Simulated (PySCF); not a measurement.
Constitutional and geometric isomers with formula C5H5F. Gas-phase values, no solvent. One relaxed conformer stands for each flexible species; it need not be the lowest. Strings in code marks are SMILES.

A: `FC1=CC=CC1`
B: `FCC1=CC=C1` (F–C–C–C torsion 124°)
C: `C1CC1(F)C#C`
D: `C=C=C=CCF`
E: `C#C/C=C/CF`
F: `C1=C(F)C=C1C`

Task: Put the candidates in order of HOMO, lowest first, for TPSSh-D3(BJ)/def2-TZVP // B3LYP-D3(BJ)/def2-TZVP run with PySCF.

Result: C (-6.79 eV), E (-6.72 eV), D (-6.62 eV), A (-5.67 eV), B (-5.21 eV), F (-4.80 eV)
